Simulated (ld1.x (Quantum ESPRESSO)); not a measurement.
Am, TM: configuration errors across variants

- Element: americium (Am)
- Generator: ld1.x (Quantum ESPRESSO) 7.5
- Type: norm-conserving Troullier–Martins (Kleinman–Bylander form)
- Functional: LDA (PZ)
- Relativity: scalar-relativistic
- Frozen core: [Xe] 4f14 5d10 6s2
- Valence charge: 15
- Reference configuration: 5f7 6p6 6d0 7s1 7p0 (charge +1)
- Partial waves: 7s (bound): rc 3.00 bohr; 6p (bound): rc 2.35 bohr; 6d (bound, empty): rc 2.50 bohr; 5f (bound): rc 1.70 bohr
- Local potential: the f channel
- Core correction: Bessel-smoothed model core inside 1.65 bohr

All-electron excitation energies from the reference (eV): (1) 5f7 6p6 6d0 7s2 7p0 -6.646; (2) 5f7 6p6 6d0 7s0 7p0 12.139; (3) 5f6 6p6 6d0 7s0 7p0 35.074; (4) 5f7 6p6 6d1 7s1 7p0 -3.897; (5) 5f5 6p6 6d0 7s0 7p0 72.350; (6) 5f7 6p6 6d0 7s1 7p0 spin -6.183; (7) 5f7 6p6 6d0 7s2 7p0 spin -12.338.

Spin tests fill each open shell by Hund’s rule, majority spin first.

Tests that are not counted but printed errors over 1 eV. “base”: 5f7 6p6 6d0 7s0 7p2 (solver errors, printed error -7.5 eV). “all radii but the core radius scaled by about 0.81 (s 2.44, p 1.90, d 2.04, f 1.38 bohr)”: 5f7 6p6 6d0 7s0 7p2 (solver errors, printed error -7.5 eV); 5f6 6p6 6d1 7s1 7p0 (solver errors, printed error -3.8 eV). “core correction none”: 5f6 6p6 6d1 7s1 7p0 (solver errors, printed error -1500 eV); 5f7 6p6 6d1 7s1 7p0 (solver errors, printed error -1482 eV); 2 more. “wave 5f (bound): rc 1.70 bohr becomes 5f (bound): rc 1.36 bohr”: 5f7 6p6 6d0 7s2 7p0 (spin-polarised) (pseudo-atom not self-consistent, printed error -84.0 eV); 5f7 6p6 6d0 7s0 7p2 (solver errors, printed error -7.5 eV); 1 more. “wave 7s (bound): rc 3.00 bohr becomes 7s (bound): rc 3.22 bohr”: 5f7 6p6 6d0 7s0 7p2 (solver errors, printed error -7.5 eV); 5f7 6p6 6d0 7s2 7p0 (spin-polarised) (pseudo-atom not self-consistent, printed error +117 eV).

1 further variants failed, have other tests or too few solved ones, and are left out.

A true bound ghost makes a file unfit for plane-wave use even where its test errors are small: the radial tests pick states by their node count and pass the ghost by. Where a test does run into it, the solver fails or the error is huge.

Errors AE − PS in meV (a dash: test not solved or not reliable):

| change | (1) | (2) | (3) | (4) | (5) | (6) | (7) | bound ghosts |
| --- | --- | --- | --- | --- | --- | --- | --- | --- |
| base | +4.2 | -18 | +50 | +0.2 | -112 | +2258 | +2301 | s, p, d |
| all radii but the core radius scaled by about 0.81 (s 2.44, p 1.90, d 2.04, f 1.38 bohr) | +7.2 | -11 | -37 | +1.4 | -343 | +2250 | +2243 | s, p, d |
| core correction none | +5.2 | -15 | +80 | – | +28 | +7192 | – | s, p, d |
| type RRKJ; local potential the s channel; rho0 0.001 | +3.9 | -18 | -278 | +1.1 | -1268 | +2301 | +2336 | none |
| wave 5f (bound): rc 1.70 bohr becomes 5f (bound): rc 1.36 bohr | +4.8 | -18 | +71 | +3.9 | -6.2 | +2190 | – | s, p, d |
| wave 7s (bound): rc 3.00 bohr becomes 7s (bound): rc 3.22 bohr | +3.9 | -18 | +58 | +0.1 | -92 | +2254 | – | s, p, d |
| wave 6p (bound): rc 2.35 bohr becomes 6p (bound): rc 3.64 bohr | +3.9 | -19 | +72 | -0.4 | -7.6 | +2230 | +2275 | s, p, d |
| wave 6d (bound): rc 2.50 bohr becomes 6d (bound): rc 2.86 bohr | +4.2 | -18 | +50 | +0.1 | -112 | +2258 | +2301 | s, p, d |

Task: Give the same row for: local potential all-electron potential smoothed inside 2.85 bohr (lloc = -1).

Result: +0.4, -18, +48, +0.4, -2.9, +2263, +2274; bound ghosts: s.

Run times: 9 timed runs behind this took 3.3 to 5.3 s of wall time each (median 3.9 s), on one thread (processor not recorded).
